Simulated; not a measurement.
Computed with an electronic-structure code on PBE0-D4/def2-TZVP structures; ΔE is electronic, products minus reactants. CBS: MP2 limit from def2 TZ/QZ plus the TZ coupled-cluster correction, frozen cores. Functionals use def2-TZVPP. B3LYP here is the variant with VWN-RPA as its local correlation; programs differ in this. One conformer a species, not always the lowest.

Consider the ligand exchange at the Si–O bond: `C[SiH2]OB(N)F` + `BN[SiH3]` → `BN([SiH3])[SiH2]C` + `NB(O)F`.

| level | ΔE (kJ/mol) | difference from CCSD(T)/CBS |
| --- | --- | --- |
| r2SCAN-D4 | 60.3 | 3.3 |
| PBE0-D4 | 54.6 | -2.4 |
| B3LYP-D4 | 61.0 | 4.0 |
| ωB97X-V | 60.5 | 3.5 |
| B2PLYP | 65.5 | 8.5 |
| PBE | 59.1 | 2.1 |
| PBE0 | 59.9 | 2.9 |
| B3LYP | 70.7 | 13.7 |
| MP2/def2-TZVPP | 55.1 | -1.9 |
| SCS-MP2/def2-TZVPP | 59.8 | 2.8 |
| CCSD(T)/def2-TZVPP | 57.2 | 0.2 |
| HF/def2-QZVPP | 77.5 | 20.5 |
| MP2/def2-QZVPP | 55.1 | -1.9 |
| SCS-MP2/def2-QZVPP | 59.7 | 2.7 |
| HF/CBS(def2) | 77.5 | 20.5 |
| MP2/CBS(def2) | 54.9 | -2.1 |
| CCSD(T)/CBS | 57.0 | 0 |

Largest T1 diagnostic among the species: 0.012.

In def2-TZVPP, CCSD(T) changes the Hartree–Fock value by −20.0 kJ/mol (the triples alone add −3.1 kJ/mol) and MP2 changes it by −22.1 kJ/mol. The D4 term adds −9.7 kJ/mol with B3LYP and −5.3 kJ/mol with PBE0; it sums over pairs of atoms, weighted by their polarisabilities, and B3LYP, whose exchange is more repulsive, gets the larger term.

CCSD(T)/CBS has its own doubt, a few kJ/mol and more with outer-core shells, so smaller differences from it don't rank the levels.

Wall-clock times of runs on species here (7 to 15 atoms): PBE0-D4/def2-TZVPP single point (4 runs), 1 to 3 s each on 2 to 4 threads, plus one NVIDIA H100 GPU for 2 of the runs; PBE0-D4/def2-TZVP vibrational analysis (3 runs), 32 to 90 s each on 2 to 4 threads, plus one NVIDIA H100 GPU for one of the runs. They ran on AMD EPYC 7R13 or Arm Neoverse V2 (where recorded). Some hosts and some GPUs were shared, and the program was a development build.
